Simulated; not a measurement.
```yaml
crystal:
  periodic: [false, false, false]
  atoms:
    - {symbol: W, position_ang: [-0.115127, -0.119653, -1.701438]}
    - {symbol: S, position_ang: [1.988437, -0.031614, -1.382382]}
    - {symbol: S, position_ang: [-0.691111, -0.131930, -3.698637]}
    - {symbol: S, position_ang: [-0.969286, 1.917920, -0.843846]}
    - {symbol: C, position_ang: [-0.138495, 2.167304, 0.766617]}
    - {symbol: H, position_ang: [-0.271452, 1.339464, 1.463216]}
    - {symbol: H, position_ang: [-0.533808, 3.121860, 1.252151]}
    - {symbol: H, position_ang: [0.900500, 2.320908, 0.602440]}
    - {symbol: S, position_ang: [-0.926153, -1.948201, -0.718443]}
    - {symbol: C, position_ang: [0.035846, -2.050911, 0.861972]}
    - {symbol: H, position_ang: [1.063424, -2.296369, 0.660249]}
    - {symbol: H, position_ang: [-0.413257, -2.967358, 1.357851]}
    - {symbol: H, position_ang: [-0.104164, -1.222403, 1.495853]}
basis:
  gaussian: {orbitals: def2-SVP}
total_charge: 1
magnetization: {spin_polarized: true, initial_magnetization: 1}
hamiltonian: {xc: {name: BHLYP}, dispersion: d3bjatm}
scf: {lower_state_search: off}
output: {forces: true}
```

```sh
$ dft run in.yaml --threads 2 --pin off --events-out ev --progress --plain --max-ram 32768MiB --backend cpu
```

It prints (some lines left out):

```
Functional definition: BHLYP
1554 factors; integrals over basis functions are off by at most 1.5e-3 eV
mean field evaluation 1: about -47308.4769 eV, gradient 3.1e1 eV
mean field evaluation 2: about -47308.9588 eV, gradient 2.9e1 eV
mean field evaluation 4: about -47313.3447 eV, gradient 4.7e0 eV
mean field evaluation 8: about -47313.4928 eV, gradient 3.7e-1 eV
mean field evaluation 16: about -47313.5007 eV, gradient 1.2e-2 eV
mean field evaluation 32: about -47313.5007 eV, gradient 6.8e-5 eV
mean field -47313.50074804 eV, -1738.7390822477 hartree, gradient 9.7e-6 eV, S^2 0.843294; 0 other end points of the search recorded, 0 dependent functions left out
reference -47313.50097665 eV, -1738.7390906492 hartree; 48, 47 occupied and 114, 115 virtual orbitals, 1554 factors
Total energy: -47314.47042094 eV, -1738.7747170697 hartree
Atom 0 at    -0.115127    -0.119653    -1.701438 Å, force     0.210931     0.803232     0.118826 eV/Å
Atom 1 at     1.988437    -0.031614    -1.382382 Å, force     0.378581     0.103433    -0.119369 eV/Å
Atom 2 at    -0.691111    -0.131930    -3.698637 Å, force    -0.128467    -0.044088    -0.692093 eV/Å
Atom 3 at    -0.969286     1.917920    -0.843846 Å, force     0.244943     0.212507     0.546552 eV/Å
Atom 4 at    -0.138495     2.167304     0.766617 Å, force    -1.389471     1.516626     0.915911 eV/Å
Atom 5 at    -0.271452     1.339464     1.463216 Å, force    -0.171845    -0.178393    -0.180560 eV/Å
Atom 6 at    -0.533808     3.121860     1.252151 Å, force     0.229365    -1.365801    -0.824045 eV/Å
Atom 7 at     0.900500     2.320908     0.602440 Å, force     1.074826    -0.002606    -0.378716 eV/Å
Atom 8 at    -0.926153    -1.948201    -0.718443 Å, force    -0.086413    -0.707328     0.820082 eV/Å
Atom 9 at     0.035846    -2.050911     0.861972 Å, force    -1.263536    -3.050507    -0.189085 eV/Å
Atom 10 at     1.063424    -2.296369     0.660249 Å, force     0.523476     0.248530    -0.226988 eV/Å
Atom 11 at    -0.413257    -2.967358     1.357851 Å, force     0.473817     1.191563    -0.431338 eV/Å
Atom 12 at    -0.104164    -1.222403     1.495853 Å, force    -0.096206     1.272832     0.640824 eV/Å
Dipole moment:    -0.094105     0.275405     1.238909 e Å
Checks for a lower state left out: stability, starts, cluster_reference, orbital_swaps, neighbouring_geometries, increment
```

Hardware: 2 threads of AMD EPYC 7R13 on a shared host. Wall time 12 s.

In the def2 sets W takes a core potential; there is no spin–orbit coupling.

The dipole of an ion depends on the origin.
